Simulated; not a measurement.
All-electron atom: Rn11+ in [Xe] 4f14 5d7 (the NIST ground configuration).

Calculated with a radial shooting solver on a logarithmic mesh with Libxc functionals: scalar-relativistic Kohn-Sham, PBE, spin-unpolarised, spherical densities, point nucleus.

Energy parts (Ry):
total: -47043.8695
kinetic: 54002.7629
electron-nucleus: -117091.3359
Hartree: 16870.9718
exchange-correlation: -826.2682

Orbitals (lengths in bohr, moments of r in powers of bohr):
| orbital | occ. | eigenvalue (Ry) | <r> | <1/r> | <r^2> | <r^4> |
|---|---|---|---|---|---|---|
| 1s | 2 | -7264.305 | 0.01503 | 109.5 | 0.0003147 | 2.776e-07 |
| 2s | 2 | -1333.721 | 0.06321 | 25.75 | 0.004746 | 0.00003925 |
| 2p | 6 | -1132.441 | 0.05800 | 22.18 | 0.004119 | 0.00003375 |
| 3s | 2 | -337.0695 | 0.1631 | 9.528 | 0.03044 | 0.001396 |
| 3p | 6 | -280.1781 | 0.1659 | 8.507 | 0.03195 | 0.001598 |
| 3d | 10 | -225.8308 | 0.1506 | 7.950 | 0.02650 | 0.001227 |
| 4s | 2 | -90.32427 | 0.3563 | 4.129 | 0.1432 | 0.02941 |
| 4p | 6 | -71.68973 | 0.3813 | 3.683 | 0.1650 | 0.03989 |
| 4d | 10 | -51.26507 | 0.3980 | 3.323 | 0.1824 | 0.05170 |
| 4f | 14 | -29.00220 | 0.4049 | 2.962 | 0.1936 | 0.06912 |
| 5s | 2 | -27.48662 | 0.7568 | 1.822 | 0.6391 | 0.5712 |
| 5p | 6 | -21.87069 | 0.8450 | 1.592 | 0.7989 | 0.9031 |
| 5d | 7 | -15.47660 | 0.9855 | 1.330 | 1.094 | 1.746 |

The highest occupied level is 5d at -210.57 eV. For comparison, the ionisation energy in NIST's Atomic Spectra Database is 218 eV (theoretical). In exact Kohn-Sham theory the highest level is minus the ionisation energy, but local and semilocal functionals leave it too shallow, through self-interaction and a potential that decays too fast; potentials with the right tail come closer. Summed over all electrons, <r^2> = 20.09 bohr^2, which gives a Langevin (diamagnetic) susceptibility term of -15.9 x 10^-6 cm^3/mol. The density falls to 0.001 e/bohr^3 at r = 2.26 bohr.

Beside tabulated values, note that spin-unpolarised runs miss the spin-polarisation part of the exchange energy of open shells, and scalar-relativistic runs lack spin-orbit coupling.

Timing: the run behind this took 0.21 s of wall time on one thread (processor not recorded).
